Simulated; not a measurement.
Reactions of FGaH₂OS, SMILES `[OH][Ga]([F])[SH]`.

Computed with an electronic-structure code on PBE0-D4/def2-TZVP structures; ΔE is electronic, products minus reactants. CCSD(T)/CBS is the MP2 limit (def2-TZVPP, def2-QZVPP) plus CCSD(T) − MP2 in def2-TZVPP, frozen cores. This one scheme is used for every species, atoms too. DFT in def2-TZVPP. Open shells (•) are unrestricted, without spin–orbit coupling. Spin–orbit coupling would lower the free atoms: a little for F, O, S; clearly for Ga. For Ga outer-core shells are correlated without core-valence functions, so the limit isn't a true one: a few kJ/mol of doubt a bond, and 10 to 20 or more in all where bonds break to atoms. Scalar relativity is left out up to krypton. One conformer a species, not always the lowest.

| reaction | CCSD/CBS(def2) (kcal/mol) | PBE0-D4 (kcal/mol) |
| --- | --- | --- |
| `[OH][Ga]([F])[SH]` + `B1CN1` → `[F][GaH][SH]` + `OB1CN1` | -10.6 | -13.1 |
| `[OH][Ga]([F])[SH]` + NH₃ → `[NH2][Ga]([F])[SH]` + H₂O | 2.9 | 3.8 |
| `[OH][Ga]([F])[SH]` + H₂ → `[OH][GaH][F]` + H₂S | 15.3 | 16.2 |
| `[OH][Ga]([F])[SH]` + HCl → `[OH][Ga]([SH])[Cl]` + H–F | -8.7 | -9.3 |
| `[OH][Ga]([F])[SH]` + `ClB1N[SiH2]1` → `[OH][Ga]([SH])[Cl]` + `FB1N[SiH2]1` | -17.2 | -17.2 |
| `[OH][Ga]([F])[SH]` + `CNC` → `C[N](C)[Ga]([OH])[SH]` + H–F | 10.5 | 11.8 |
| `[OH][Ga]([F])[SH]` + CH₃OH → `C[O][Ga]([F])[SH]` + H₂O | 0.5 | 1.1 |
| `[OH][Ga]([F])[SH]` → F• + Ga• + 2 H• + O• + S• | 465.6 | 464.4 |
| `[OH][Ga]([F])[SH]` + `BBCC` → `C[CH2][Ga]([F])[SH]` + `BBO` | -15.9 | -15.4 |
| `[OH][Ga]([F])[SH]` + HCl → `[F][Ga]([SH])[Cl]` + H₂O | -13.7 | -14.6 |

(1) Give the CCSD(T)/CBS values in the same order. (Estimate.)

Largest T1 diagnostic: 0.015, for `[OH][GaH][F]`.

Answers

(1) The program gave: -10.3, 3.1, 16.3, -8.9, -16.6, 9.5, 0.3, 475.7, -16.2, -13.5 kcal/mol.

Wall times of runs on species here (2 to 14 atoms): PBE0-D4/def2-TZVPP single point (23 runs), 0.05 to 6 s each on 2 to 4 threads, plus one NVIDIA H100 GPU for one of the runs; PBE0-D4/def2-TZVP vibrational analysis (19 runs), 0.15 s to 3.8 min each on 2 to 4 threads, plus one NVIDIA H100 GPU for one of the runs. They ran on various AMD EPYC, Arm Neoverse and Intel Xeon processors (where recorded). Some hosts and some GPUs were shared, and the program was a development build.
